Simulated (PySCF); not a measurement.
This PySCF input asks for the NMR shieldings of SMILES [NH](C)[GeH2][NH]C(C)(C)C, C5H16GeN2; the geometry comes from GFN2-xTB.

```python
import basis_set_exchange as bse
import numpy as np
from pyscf import gto, dft
from pyscf.prop import nmr

atoms = """
C     3.517053   -0.330117   -0.259135
N     2.922786    0.552723    0.726275
Ge    1.241185    0.276785    1.335920
N     0.094407    0.150602   -0.073797
C    -1.348615   -0.033305   -0.045833
C    -2.070543    1.293962    0.217258
C    -1.695808   -1.030980    1.053125
C    -1.780096   -0.593965   -1.406429
H     3.197612   -0.117270   -1.286268
H     3.223498   -1.351247   -0.020927
H     4.606307   -0.261854   -0.216085
H     3.196647    1.511359    0.563702
H     1.003403    1.395532    2.330865
H     1.247919   -1.054124    2.028496
H     0.342050    0.765513   -0.839560
H    -1.762278    1.693879    1.181916
H    -1.821774    2.020783   -0.553930
H    -3.148276    1.150897    0.224975
H    -2.760668   -1.248067    1.049212
H    -1.142052   -1.953885    0.900112
H    -1.424843   -0.619940    2.024711
H    -2.844012   -0.816388   -1.408181
H    -1.576713    0.125171   -2.197409
H    -1.228926   -1.506302   -1.619870
"""
names = dict.fromkeys(["C", "N", "Ge", "H"], "pcSseg-1")
basis = {el: gto.basis.parse(bse.get_basis(n, elements=[el], fmt="nwchem")) for el, n in names.items()}
mol = gto.M(atom=atoms, basis=basis, charge=0, verbose=0)
mf = dft.RKS(mol, xc="PBE0")
mf.grids.level = 2
mf.grids.alignment = dft.numint.BLKSIZE   # the property module wants whole blocks of grid points
mf.conv_tol = 1e-9
mf.kernel()

calc = nmr.RKS(mf)   # GIAO
C = mf.mo_coeff
Co = C[:, mf.mo_occ > 0]
resp = mf.gen_response(singlet=True, hermi=2)
def vind(x):   # induced exchange potential for any number of trial vectors
    d = np.einsum("pi,xij,qj->xpq", C, 2 * x.reshape(-1, C.shape[1], Co.shape[1]), Co, optimize=True)
    return np.einsum("xpq,pi,qj->xij", resp(d - d.transpose(0, 2, 1)), C, Co, optimize=True).ravel()
mo1, _ = nmr.rhf.solve_mo1(calc, with_cphf=vind)
sigma = calc.kernel(mo1)
for i, s in enumerate(sigma):   # ppm
    print("%2d %-2s %9.2f" % (i, mol.atom_pure_symbol(i), np.trace(s) / 3))
```

Task: What does it print?

Result: 
```
 0 C     151.39
 1 N     252.21
 2 Ge   1379.57
 3 N     200.43
 4 C     135.20
 5 C     150.91
 6 C     154.52
 7 C     150.38
 8 H      28.71
 9 H      29.04
10 H      28.69
11 H      31.91
12 H      26.44
13 H      26.89
14 H      32.16
15 H      30.27
16 H      30.78
17 H      30.53
18 H      30.59
19 H      30.30
20 H      30.60
21 H      30.62
22 H      30.65
23 H      30.33
```

These numbers come from an equivalent density-fitted implementation of the same equations, which agrees with the script to about 0.01 ppm for H and up to a few tenths of a ppm for heavy atoms, so last digits may differ.

Relativistic effects, spin–orbit coupling among them, are left out; they matter for Ge and for the light atoms bonded to it.

Size and cost of the density-fitted run: 240 basis functions, 120 s wall time on 1 thread of an Arm Neoverse N1, shared host; peak memory 1.1 GiB.
